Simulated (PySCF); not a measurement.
Ligands exchanged one at a time, In CH3-SH. Isolated molecules, 0 K electronic values unless said otherwise. One relaxed conformer stands for each flexible species; it need not be the lowest. Strings in code marks are SMILES.

Computed with PBE-D3(BJ)/def2-TZVP // PBE0-D4/def2-TZVP (PySCF). All candidates: neutral, multiplicity 1. Excitations are Tamm–Dancoff values on a coarser integration grid. The basis has no diffuse functions, so Rydberg states are missing or too high.

The S1 excitation (TDA) is 4.34 eV and the T1 excitation (TDA) is 4.08 eV. The HOMO is -6.04 eV.

Q: Identify which member has these values.
(A) `[CH3][In]([SH])[SH]` (S–In–S–H torsion 180°, S–In–S–H torsion 0°)
(B) `[CH3][In]([CH3])[CH3]`
(C) `[CH3][In]([CH3])[SH]` (C–In–S–H torsion 0°)

A: A, `[CH3][In]([SH])[SH]` (S–In–S–H torsion 180°, S–In–S–H torsion 0°). The others give `[CH3][In]([CH3])[CH3]`: 4.35 eV, 4.13 eV, -5.85 eV; `[CH3][In]([CH3])[SH]` (C–In–S–H torsion 0°): 4.68 eV, 3.97 eV, -5.87 eV
